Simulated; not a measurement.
Task: Isoelectronic series with 63 electrons, each ion in its NIST ground configuration. All-electron calculation, Dirac Kohn-Sham, BLYP, spin-unpolarised, spherical densities, finite nucleus; open shells are shared between the two j in proportion to 2j + 1; Fermi nuclear charge, rms radius of each element as measured or else 0.836 A^(1/3) + 0.57 fm. Program: a radial shooting solver on a logarithmic mesh with Libxc functionals. Total energies (hartree) and orbital eigenvalues (Ry):

| ion | configuration | E (hartree) | 4f7/2 | 4f5/2 | 5p3/2 |
|---|---|---|---|---|---|
| Eu | [Xe] 4f7 6s2 | -10852.2003 | -0.16307 | -0.20833 | -1.64630 |
| Er5+ | [Kr] 4d10 4f10 5s2 5p5 | -13093.0336 | -5.33068 | -5.42228 | -6.23156 |
| Ta10+ | [Kr] 4d10 4f13 5s2 5p2 | -15593.9754 | -14.15451 | -14.31418 | -13.67110 |
| Pt15+ | [Kr] 4d10 4f14 5s2 5p1 | -18368.1195 | -27.04368 | -27.31288 | -23.57614 |
| Bi20+ | [Kr] 4d10 4f14 5s2 5p1 | -21425.7017 | -44.03309 | -44.46345 | -35.96512 |
| Ra25+ | [Kr] 4d10 4f14 5s2 5p1 | -24783.5880 | -64.34267 | -64.99066 | -50.57261 |
| Np30+ | [Kr] 4d10 4f14 5s2 5p1 | -28464.0686 | -87.87296 | -88.80640 | -67.38063 |
| Lr40+ | [Kr] 4d10 4f14 5s2 5p1 | -36905.7971 | -144.3777 | -146.1355 | -107.6132 |

Estimate the row of Cf35+ ([Kr] 4d10 4f14 5s2 5p1).

Result: E (hartree) -32493.3475; 4f7/2 -114.5648; 4f5/2 -115.8638; 5p3/2 -86.39030.

Time and hardware: 9 timed runs behind this took 0.16 to 0.21 s of wall time each (median 0.19 s), on one thread (processor not recorded).
